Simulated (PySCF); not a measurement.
Level of theory: PBE0/[At def2-SVP with ECP60, Br def2-SVP], scalar-relativistic core potentials, density fitting, no spin–orbit coupling, PySCF. Open shells, if any, are unrestricted.

Task: What shape and geometry does isolated singlet AtBr₃ take (every ligand bound to At)?

Result: Counting electrons, astatine keeps 4 of its valence electrons outside its bonds, so the VSEPR class is AX3E2 and the expected shape is T-shaped (C2v). The calculation gives D3h instead. The lowest minimum found is a singlet of D3h symmetry with At–Br 2.691 Å (×3); Br–At–Br 120.0° (×3). Its harmonic wavenumbers are 31 (e'), 82 (a2''), 187 (a1'), 205 (e') cm⁻¹ and its dipole moment is 0.00 D.

This need not be the most stable arrangement of these atoms. No spin–orbit coupling is included, which matters more the heavier the element.

Cost: the PySCF run behind this (4 atoms in its input) needed 28 s of wall time on 4 threads (processor not recorded).
